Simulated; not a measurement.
Values are calculated unless marked as measured or tabulated.
Ionisation of Am, [Rn] 5f7 7s2, to Am+, [Rn] 5f7 7s1, under several functionals. Dirac Kohn-Sham, spin-unpolarised, spherical densities, finite nucleus; open shells fill j = l - 1/2 first; a radial shooting solver on a logarithmic mesh with Libxc functionals.

\begin{tabular}{lrrrrrr}
functional & E(Am) (hartree) & Exc (hartree) & IE (eV) & -e(HOMO) (eV) & <r> HOMO (bohr) & IE error (eV) \\ \hline
revPBE & -30496.7207 & -508.7522 & 6.278 & 1.609 & 1.424 & +0.304 \\
AM05 & -30481.8833 & -493.7944 & 6.338 & 1.653 & 1.423 & +0.364 \\
exchange-only LDA & -30470.9973 & -482.7907 & 5.742 & 0.604 & 1.451 & -0.232 \\
LDA (Slater exchange, Perdew-Zunger correlation) & -30481.1696 & -493.0706 & 6.625 & 1.797 & 1.427 & +0.652 \\
exchange-only B88 & -30492.3038 & -504.2791 & 5.791 & 0.687 & 1.449 & -0.183 \\
LDA (Slater exchange, VWN5 correlation) & -30481.1951 & -493.0966 & 6.618 & 1.802 & 1.426 & +0.644 \\
OLYP & -30505.8364 & -518.1463 & 5.978 & 1.685 & 1.403 & +0.004 \\
RPBE & -30496.9404 & -508.9739 & 6.258 & 1.615 & 1.423 & +0.284 \\
PBE & -30496.1687 & -508.1939 & 6.375 & 1.639 & 1.425 & +0.402 \\
\end{tabular}

NIST Atomic Spectra Database: 5.974 eV (measured). Closest: OLYP. The Delta-SCF values span 0.88 eV, the total energies 34.84 hartree. The highest occupied level is 5f7/2. Spin polarisation and multiplet splitting are left out, so open shells lie too high by an amount that depends on their filling.

Beside tabulated values, note that spin-unpolarised runs miss the spin-polarisation part of the exchange energy of open shells.

Timing: 18 timed runs behind this took 0.22 to 0.25 s of wall time each (median 0.23 s), on one thread (processor not recorded).
